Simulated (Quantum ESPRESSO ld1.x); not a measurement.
The numbers below are computed, except where a source is named.
Po10+, 74 electrons, occupied as [Xe] 4f14 5d4 6s2 (not the ground configuration). Level of theory: scalar-relativistic Kohn-Sham, LDA (Slater exchange, Perdew-Zunger correlation), spin-unpolarised, spherical densities, point nucleus (ld1.x of Quantum ESPRESSO 7.5).

Unscreened Slater integrals over Kohn-Sham orbitals (eV).

F0(6s,6s): 15.707
F0(6s,5d): 18.064
G2(6s,5d): 3.4159
F0(6s,5p): 18.672
G1(6s,5p): 1.8648
F0(6s,5s): 19.037
G0(6s,5s): 1.1699
F0(6s,4f): 20.533
G3(6s,4f): 0.89648
F0(5d,5d): 23.731
F2(5d,5d): 12.712
F4(5d,5d): 8.6876
F0(5d,5p): 25.450
F2(5d,5p): 13.378
G1(5d,5p): 16.607
G3(5d,5p): 10.502
F0(5d,5s): 26.449
G2(5d,5s): 11.693
F0(5d,4f): 29.880
F2(5d,4f): 8.1976
F4(5d,4f): 4.0242
G1(5d,4f): 2.5083
G3(5d,4f): 2.5604
G5(5d,4f): 2.1131
F0(5p,5p): 27.752
F2(5p,5p): 15.055
F0(5p,5s): 29.169
G1(5p,5s): 19.578
F0(5p,4f): 34.022
F2(5p,4f): 10.820
G2(5p,4f): 3.6852
G4(5p,4f): 3.2803
F0(5s,5s): 30.930
F0(5s,4f): 37.168
G3(5s,4f): 4.6765
F0(4f,4f): 58.209
F2(4f,4f): 29.515
F4(4f,4f): 18.934
F6(4f,4f): 13.748

Derived for the open shells (J is the average intra-shell exchange parameter used in DFT+U). 5d: Racah B = F2/49 - 5 F4/441 = 0.1609 eV, C = 35 F4/441 = 0.6895 eV, C/B = 4.28, F4/F2 = 0.683, J = (F2 + F4)/14 = 1.529 eV.

Time and hardware: the calculation behind this took 0.76 s (wall time) on one thread (processor not recorded).
